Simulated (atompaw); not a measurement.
Before and after: PAW (atompaw) potential for astatine

* Element: astatine
* Generator: atompaw 4.2.0.5
* Type: PAW
* Functional: PBEsol
* Relativity: scalar-relativistic
* Frozen core: [Xe] 4f14
* Valence charge: 17
* Reference configuration: 5d10 6s2 6p3 (charge +2)
* Partial waves: 6s (bound): rc 1.75 bohr; 6s channel at -2.25 Ry: rc 1.75 bohr; 6p (bound): rc 1.75 bohr; 6p channel at -0.55 Ry: rc 1.75 bohr; 5d (bound): rc 1.75 bohr; 5d channel at -0.4 Ry: rc 1.15 bohr
* Local potential: ultrasoft scheme with l = 3 at 1 Ry, radius 1.50 bohr
* Core correction: smooth core density matched at 1.65 bohr
* Augmentation charge: sinc compensation charge, radius 1.30 bohr; PAW radius 1.75 bohr; waves and projectors: custom polynom2 7 10 vanderbiltortho

All-electron outer shells of the reference configuration (PBEsol, scalar-relativistic, ld1.x):

```json
{"shell": "5p", "level (eV)": "-135.94", "outermost node (bohr)": "0.46", "outermost maximum (bohr)": "0.81"}
{"shell": "5d", "level (eV)": "-58.65", "outermost node (bohr)": "0.49", "outermost maximum (bohr)": "0.97"}
{"shell": "6s", "level (eV)": "-37.34", "outermost node (bohr)": "0.93", "outermost maximum (bohr)": "1.68"}
{"shell": "6p", "level (eV)": "-23.14", "outermost node (bohr)": "1.07", "outermost maximum (bohr)": "2.08"}
```

Change: augmentation sinc compensation charge, radius 1.30 bohr; PAW radius 1.75 bohr; waves and projectors: custom polynom vanderbiltortho.

Cutoffs: the cutoffs (Ry, on a coarse ladder) from which the occupation-weighted sum of valence levels, in a spherical-Bessel basis at the reference potential, stays within 10 and 1 mRy of its value at 400 Ry; they do not see the model core or the augmentation charge, which bear on the density cutoff.

What does the change do?

The potential gets softer (80 Ry and 260 Ry → 50 Ry and 90 Ry); both files keep a bound ghost (d, p, s).

```csv
quantity,base,changed
"cutoff, loose",80 Ry,50 Ry
"cutoff, tight",260 Ry,90 Ry
loose cutoff by channel (10 mRy a level),"s 18 Ry, p 18 Ry, d 21 Ry","s 18 Ry, p 21 Ry, d 40 Ry"
bound ghosts,"s, p, d","s, p, d"
s: phases at 1.76 bohr within 0.05 rad from the reference energy up to (Ry; the scan ends near 5),to the end of the scan,to the end of the scan
p: phases at 1.76 bohr within 0.05 rad from the reference energy up to (Ry; the scan ends near 5),to the end of the scan,to the end of the scan
d: phases at 1.76 bohr within 0.05 rad from the reference energy up to (Ry; the scan ends near 5),-3.8,-4.2
lowest overlap eigenvalue by channel,"s 0.08, p 0.34, d 1.00","s 0.18, p 0.54, d 0.38"
```

 A true bound ghost makes a file unfit for plane-wave use even where its test errors are small: the radial tests pick states by their node count and pass the ghost by. The cutoffs see the waves, projectors and local potential, not the compensation charge or the core.

Timing: of two timed runs behind this, the shorter took 9.5 s of wall time and the longer 9.9 s, on one thread (processor not recorded).
